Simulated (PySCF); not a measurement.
# A small calculation by hand: entropy of an ideal gas

Ga(H)(F)2(NH3) (F2GaH4N), SMILES N.[F][GaH][F] (of its parts, which are bonded in the computed structure), neutral, multiplicity 1.

Geometry optimised at PBE-D3(BJ)/def2-SVP.

PBE-D3(BJ)/def2-SVP (PySCF 2.14.0) gives the harmonic wavenumbers 102, 155, 158, 193, 361, 510, 539, 618, 623, 638, 666, 1117, 1549, 1578, 1967, 3375, 3501, 3524 cm⁻¹ and the rotational temperatures 0.2331, 0.2155, 0.1519 K. The molar mass is 125.76 g/mol, the symmetry number 1, the spin multiplicity 1.

Task: Work out the entropy at 298.15 K and 1 atm in the rigid-rotor, harmonic-oscillator model.

Result: 
Translation (Sackur–Tetrode at 1 atm): S = R[1.5 ln M + 2.5 ln T − 1.16487] = 169.0 J/(mol K).
Rotation: q = (√π/σ) T^1.5/√(θA θB θC) = 104000, S = R[ln q + 3/2] = 108.6 J/(mol K).
Vibration: with u = 1.4388 ν/T, each mode gives R[u/(e^u − 1) − ln(1 − e^−u)]:
```json
[
 {"ν (cm⁻¹)": "102", "modes": "1", "u": "0.49", "S (J/(mol K))": "14.29"},
 {"ν (cm⁻¹)": "155", "modes": "1", "u": "0.75", "S (J/(mol K))": "10.92"},
 {"ν (cm⁻¹)": "158", "modes": "1", "u": "0.76", "S (J/(mol K))": "10.77"},
 {"ν (cm⁻¹)": "193", "modes": "1", "u": "0.93", "S (J/(mol K))": "9.20"},
 {"ν (cm⁻¹)": "361", "modes": "1", "u": "1.74", "S (J/(mol K))": "4.68"},
 {"ν (cm⁻¹)": "510", "modes": "1", "u": "2.46", "S (J/(mol K))": "2.65"},
 {"ν (cm⁻¹)": "539", "modes": "1", "u": "2.60", "S (J/(mol K))": "2.37"},
 {"ν (cm⁻¹)": "618", "modes": "1", "u": "2.98", "S (J/(mol K))": "1.76"},
 {"ν (cm⁻¹)": "623", "modes": "1", "u": "3.01", "S (J/(mol K))": "1.72"},
 {"ν (cm⁻¹)": "638", "modes": "1", "u": "3.08", "S (J/(mol K))": "1.63"},
 {"ν (cm⁻¹)": "666", "modes": "1", "u": "3.21", "S (J/(mol K))": "1.46"},
 {"ν (cm⁻¹)": "1117", "modes": "1", "u": "5.39", "S (J/(mol K))": "0.24"},
 {"ν (cm⁻¹)": "1549", "modes": "1", "u": "7.47", "S (J/(mol K))": "0.04"},
 {"ν (cm⁻¹)": "1578", "modes": "1", "u": "7.61", "S (J/(mol K))": "0.04"},
 {"ν (cm⁻¹)": "1967", "modes": "1", "u": "9.49", "S (J/(mol K))": "0.01"}
]
```
The stiffer modes add less than 0.005 each. Sum 61.8 J/(mol K).
Spin: R ln 1 = 0.0 J/(mol K).
Total 339.4 J/(mol K); the program's own thermochemistry gives 339.4. Translation makes up 50 % and vibration 18 %. Anharmonicity, hindered rotation and orbital degeneracy are left out.
